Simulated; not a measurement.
Consider the formal exchange of groups at a P–Si bond: `CC[SiH2]PO` + `[SbH3]` → `O[PH][SbH2]` + `CC[SiH3]`.

Computed with an electronic-structure code on PBE0-D4/def2-TZVP structures; ΔE is electronic, products minus reactants. CCSD(T)/CBS adds triple-zeta CCSD(T) − MP2 to the extrapolated MP2 energy (def2 sets, frozen cores). def2 core potentials past Kr. For Sb outer-core shells are correlated without core-valence functions, which leaves a few kJ/mol of doubt a bond. Each species was taken in one conformer, which may not be the lowest.

```tsv
species	SCS-MP2/def2-QZVPP energy (Eh)
`CC[SiH2]PO`	-786.59388
`[SbH3]`	-241.53478
`O[PH][SbH2]`	-658.21453
`CC[SiH3]`	-369.92262
```

Q: Work out ΔE.

A: ΔE = (-658.21453) + (-369.92262) − (-786.59388) − (-241.53478) = -0.00849 Eh = -5.3 kcal/mol. CCSD(T)/CBS gives -4.6 kcal/mol.

Largest T1 diagnostic among the species: 0.014.

The D4 term adds +0.9 kcal/mol with B3LYP and +0.6 kcal/mol with PBE0; it sums over pairs of atoms, weighted by their polarisabilities, and B3LYP, whose exchange is more repulsive, gets the larger term.

B3LYP here is the variant with VWN-RPA as its local correlation; programs differ in this.

Wall times of runs on species here (4 to 11 atoms): CCSD(T)/def2-QZVPP single point, 8.5 s; PBE0-D4/def2-TZVP vibrational analysis (3 runs), 3.5 s to 5.1 min each. They ran on 2 threads of Intel Xeon at 2.5 GHz (where recorded). Some hosts were shared, so the times are rough. The program was a development build.
